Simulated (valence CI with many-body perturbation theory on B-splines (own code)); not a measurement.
Fl109+: E2, M1, M2 decay

Level of theory: relativistic CI+MBPT: three valence electrons over a frozen Dirac-Fock core [He], a basis of 11 s, 11 p, 9 d, 7 f, 5 g, 2 h, 1 i functions for each j, with the one-electron correlation potential Σ1, the two-electron term Σ2, the three-electron term Σ3, Breit, model QED; selected CI, second order for the rest (own B-spline code, finite nucleus).

No measured spectrum was set against this ion. As an estimate, large intervals hold to a few tenths of a per cent, small ones and those within an open d or f shell to about a per cent. The start configuration was taken from a lighter ion of the sequence.

Lines 1 to 50 of 53 in falling wavelength, among levels below 47395 eV, chosen from the decays that carry over 1 % of a level's rate. Wavelengths and rates use the calculated energies. Electric multipoles are in the length gauge, E1 and E2 with the static RPA response of the core. Weak lines are less certain than strong ones. Lines between different terms over intervals too small for the method are left out, as are lines whose strength nearly cancels. The highest levels of a list are the least certain.

Levels are named by their leading jj configuration (3d3/2^4 stands for four electrons in 3d with j = 3/2), which in mixed levels can hold well under half, so a name can repeat and another be missing. Letters in brackets count levels of one name in rising energy.

```
λ vac (Å)                       Upper                       Lower  Type   A (s⁻¹)  Branch %
   0.9944  (2s 2p1/2 2p3/2) J=3/2 [a]          (2s 2p1/2^2) J=1/2    M1  8.62e+12      44.3
   0.9919      (2s 2p1/2 2p3/2) J=5/2          (2s 2p1/2^2) J=1/2    E2  3.88e+11      77.6
   0.9786          (2s^2 2p3/2) J=3/2          (2s^2 2p1/2) J=1/2    M1  7.36e+12      32.0
   0.9786          (2s^2 2p3/2) J=3/2          (2s^2 2p1/2) J=1/2    E2  4.99e+11       2.2
   0.9778          (2s 2p3/2^2) J=5/2      (2s 2p1/2 2p3/2) J=5/2    M1  7.06e+12       1.8
   0.9766       (2p1/2^2 4f5/2) J=5/2       (2p1/2^2 3p1/2) J=1/2    E2  2.71e+13       1.2
   0.9755          (2s^2 4f5/2) J=5/2          (2s^2 3p1/2) J=1/2    E2  2.58e+13       1.1
   0.9754          (2s 2p3/2^2) J=5/2  (2s 2p1/2 2p3/2) J=3/2 [a]    M1  5.51e+12       1.4
   0.9736      (2s 2p1/2 4f5/2) J=7/2      (2s 2p1/2 3p1/2) J=3/2    E2  2.72e+13       1.2
   0.9549      (2s 2p1/2 2p3/2) J=5/2          (2s^2 2p1/2) J=1/2    M2  1.07e+11      21.4
   0.6139  (2s 2p1/2 3p1/2) J=1/2 [a]  (2s 2p1/2 2p3/2) J=3/2 [a]    E2  2.40e+13       1.5
   0.6123          (2s^2 3p1/2) J=1/2          (2s^2 2p3/2) J=3/2    E2  3.05e+13      14.2
   0.6123          (2s^2 3p1/2) J=1/2          (2s^2 2p3/2) J=3/2    M1  6.39e+12       3.0
   0.5207      (2s 2p1/2 3p3/2) J=5/2  (2s 2p1/2 2p3/2) J=3/2 [b]    E2  5.45e+12       2.3
   0.5201       (2p1/2^2 3p3/2) J=3/2       (2p1/2^2 2p3/2) J=3/2    E2  2.08e+13       1.7
   0.5172      (2s 2p1/2 3p3/2) J=5/2      (2s 2p1/2 2p3/2) J=5/2    E2  1.19e+13       4.9
   0.5172  (2s 2p1/2 3p3/2) J=3/2 [a]  (2s 2p1/2 2p3/2) J=3/2 [a]    E2  1.53e+13       2.8
   0.5169  (2s 2p1/2 3p3/2) J=3/2 [b]      (2s 2p1/2 2p3/2) J=5/2    E2  1.16e+13       1.1
   0.5167          (2s^2 3p3/2) J=3/2          (2s^2 2p3/2) J=3/2    E2  2.14e+13       7.2
   0.3808  (2s 2p1/2 4p3/2) J=3/2 [a]  (2s 2p1/2 2p3/2) J=3/2 [a]    E2  5.93e+12       1.0
   0.3808      (2s 2p1/2 4p3/2) J=5/2      (2s 2p1/2 2p3/2) J=5/2    E2  4.75e+12       1.5
   0.3805          (2s^2 4p3/2) J=3/2          (2s^2 2p3/2) J=3/2    E2  8.37e+12       2.8
   0.3784       (2p1/2^2 4f5/2) J=5/2       (2p1/2^2 2p3/2) J=3/2    E2  2.28e+13       1.0
   0.3771  (2s 2p1/2 4f7/2) J=7/2 [a]  (2s 2p1/2 2p3/2) J=3/2 [b]    E2  2.48e+13       1.2
   0.3768      (2s 2p1/2 4f7/2) J=5/2      (2s 2p1/2 2p3/2) J=1/2    E2  6.22e+13       2.9
   0.3767  (2s 2p1/2 4f7/2) J=7/2 [b]  (2s 2p1/2 2p3/2) J=3/2 [b]    E2  5.28e+13       2.5
   0.3767       (2p1/2^2 4f7/2) J=7/2       (2p1/2^2 2p3/2) J=3/2    E2  9.34e+13       4.4
   0.3762          (2s^2 4f5/2) J=5/2          (2s^2 2p3/2) J=3/2    E2  2.33e+13       1.0
   0.3750  (2s 2p1/2 4f7/2) J=7/2 [a]  (2s 2p1/2 2p3/2) J=3/2 [a]    E2  6.94e+13       3.3
   0.3749      (2s 2p1/2 4f7/2) J=9/2      (2s 2p1/2 2p3/2) J=5/2    E2  9.46e+13       4.5
   0.3749  (2s 2p1/2 4f7/2) J=7/2 [b]      (2s 2p1/2 2p3/2) J=5/2    E2  2.16e+13       1.0
   0.3745          (2s^2 4f7/2) J=7/2          (2s^2 2p3/2) J=3/2    E2  9.46e+13       4.5
   0.3402  (2s 2p1/2 3p3/2) J=3/2 [a]          (2s 2p1/2^2) J=1/2    E2  8.94e+12       1.6
   0.3400      (2s 2p1/2 3p3/2) J=5/2          (2s 2p1/2^2) J=1/2    E2  2.03e+13       8.4
   0.3382          (2s^2 3p3/2) J=3/2          (2s^2 2p1/2) J=1/2    E2  2.69e+13       9.0
   0.3382          (2s^2 3p3/2) J=3/2          (2s^2 2p1/2) J=1/2    M1  4.96e+12       1.7
   0.3351  (2s 2p1/2 3d3/2) J=3/2 [a]          (2s^2 2p1/2) J=1/2    E2  6.84e+13       1.8
   0.3348      (2s 2p1/2 3d3/2) J=5/2          (2s^2 2p1/2) J=1/2    E2  1.93e+14      10.1
   0.3346       (2p1/2^2 3d3/2) J=3/2          (2s 2p1/2^2) J=1/2    E2  2.48e+14      11.5
   0.3280  (2s 2p1/2 3d5/2) J=5/2 [b]          (2s^2 2p1/2) J=1/2    E2  2.58e+14       2.7
   0.3279       (2p1/2^2 3d5/2) J=5/2          (2s 2p1/2^2) J=1/2    E2  2.45e+14       2.6
   0.3279      (2s 2p1/2 3d5/2) J=3/2          (2s^2 2p1/2) J=1/2    E2  3.07e+14       3.2
   0.2752      (2s 2p1/2 4p3/2) J=5/2          (2s 2p1/2^2) J=1/2    E2  9.52e+12       3.0
   0.2740          (2s^2 4p3/2) J=3/2          (2s^2 2p1/2) J=1/2    E2  1.28e+13       4.3
   0.2732  (2s 2p1/2 4f5/2) J=5/2 [a]          (2s 2p1/2^2) J=1/2    E2  3.72e+13       1.6
   0.2730  (2s 2p1/2 4f5/2) J=5/2 [b]          (2s 2p1/2^2) J=1/2    E2  4.12e+13       1.7
   0.2729      (2s 2p1/2 4f5/2) J=3/2          (2s 2p1/2^2) J=1/2    E2  8.25e+13       3.6
   0.2721      (2s 2p1/2 4d3/2) J=5/2          (2s^2 2p1/2) J=1/2    E2  4.32e+13       3.2
   0.2720       (2p1/2^2 4d3/2) J=3/2          (2s 2p1/2^2) J=1/2    E2  6.50e+13       4.6
   0.2717          (2s^2 4f5/2) J=5/2          (2s^2 2p1/2) J=1/2    E2  7.22e+13       3.2
```

The calculation behind this took 1.8 min (wall time) on one thread of Arm Neoverse V1. The host was shared, so the time is rough.
